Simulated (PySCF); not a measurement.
C₅H₁₂Si.
Numbering: `[CH3:1][C:2]([CH3:3])=[CH:4][CH2:5][SiH3:6]` (hydrogens: H7, H8, H9 on C1; H10, H11, H12 on C3; H13 on C4; H14, H15 on C5; H16, H17, H18 on Si6)

Method: core-valence-separated Tamm–Dancoff BHandHLYP/aug-pcX-1 (pcseg-1 on H, def2-SVPD on Si) in PySCF, non-relativistic, gas phase, PBE0-D3(BJ)/def2-SVP geometry.

Computed carbon K-edge spectrum, Gaussian lines of 0.5 eV full width, highest printed point 100; it ends one width below the last computed root. Absolute energies from this functional tend to lie a few eV below measured edges; no shift was applied.

```json
{"photon energy (eV)": "282.4", "absorption": "1"}
{"photon energy (eV)": "282.5", "absorption": "3"}
{"photon energy (eV)": "282.6", "absorption": "10"}
{"photon energy (eV)": "282.7", "absorption": "25"}
{"photon energy (eV)": "282.8", "absorption": "49"}
{"photon energy (eV)": "282.9", "absorption": "77"}
{"photon energy (eV)": "283.0", "absorption": "98"}
{"photon energy (eV)": "283.1", "absorption": "100"}
{"photon energy (eV)": "283.2", "absorption": "83"}
{"photon energy (eV)": "283.3", "absorption": "55"}
{"photon energy (eV)": "283.4", "absorption": "30"}
{"photon energy (eV)": "283.5", "absorption": "13"}
{"photon energy (eV)": "283.6", "absorption": "4"}
{"photon energy (eV)": "283.7", "absorption": "1"}
{"photon energy (eV)": "283.8", "absorption": "0"}
{"photon energy (eV)": "283.9", "absorption": "0"}
{"photon energy (eV)": "284.0", "absorption": "0"}
{"photon energy (eV)": "284.1", "absorption": "0"}
{"photon energy (eV)": "284.2", "absorption": "0"}
{"photon energy (eV)": "284.3", "absorption": "0"}
{"photon energy (eV)": "284.4", "absorption": "0"}
{"photon energy (eV)": "284.5", "absorption": "0"}
{"photon energy (eV)": "284.6", "absorption": "0"}
{"photon energy (eV)": "284.7", "absorption": "0"}
{"photon energy (eV)": "284.8", "absorption": "0"}
{"photon energy (eV)": "284.9", "absorption": "2"}
{"photon energy (eV)": "285.0", "absorption": "4"}
{"photon energy (eV)": "285.1", "absorption": "10"}
{"photon energy (eV)": "285.2", "absorption": "18"}
{"photon energy (eV)": "285.3", "absorption": "28"}
{"photon energy (eV)": "285.4", "absorption": "38"}
{"photon energy (eV)": "285.5", "absorption": "46"}
{"photon energy (eV)": "285.6", "absorption": "52"}
{"photon energy (eV)": "285.7", "absorption": "57"}
{"photon energy (eV)": "285.8", "absorption": "62"}
{"photon energy (eV)": "285.9", "absorption": "71"}
{"photon energy (eV)": "286.0", "absorption": "83"}
{"photon energy (eV)": "286.1", "absorption": "94"}
{"photon energy (eV)": "286.2", "absorption": "100"}
{"photon energy (eV)": "286.3", "absorption": "97"}
{"photon energy (eV)": "286.4", "absorption": "88"}
{"photon energy (eV)": "286.5", "absorption": "76"}
```

Problem. Where are the maxima, and which lines make them up?

Solution. 2 maxima:
- 283.1 eV: C2 (fully substituted alkene carbon), 283.02 eV, f = 0.060, 1s→π*, 50 % of the height at the exact maximum; C4 (alkene CH carbon), 283.10 eV, f = 0.059, 1s→π*, 50 % of the height at the exact maximum
- 286.2 eV: C1 (allylic carbon), 286.18 eV, f = 0.031, 27 % of the height at the exact maximum; C5 (sp3 carbon bound to silicon), 286.28 eV, f = 0.032, 27 % of the height at the exact maximum; C3 (allylic carbon), 286.15 eV, f = 0.028, 23 % of the height at the exact maximum

Further lines of some strength in the range: C5, 285.37 eV, f = 0.009; C1, 285.38 eV, f = 0.008; C3, 285.42 eV, f = 0.007; C3, 285.57 eV, f = 0.010; C4, 285.67 eV, f = 0.016.

Roots within 0.03 eV on the same or equivalent atoms count as one line; shares under 12 % aren't listed.

Vibrational structure and lifetime widths aren't in the curve. The ionisation threshold wasn't computed; near and above it a finite basis only mimics Rydberg series and continuum.

Rough CPU time on one thread of a shared machine: about 50 s.

Conformer computed: `[CH3:1][C:2]([CH3:3])=[CH:4][CH2:5][SiH3:6]`: C2–C4–C5–Si6 -95°.

One conformer stands for the species.

The PySCF run behind this (18 atoms in its input) took 52 s on one thread (processor not recorded).
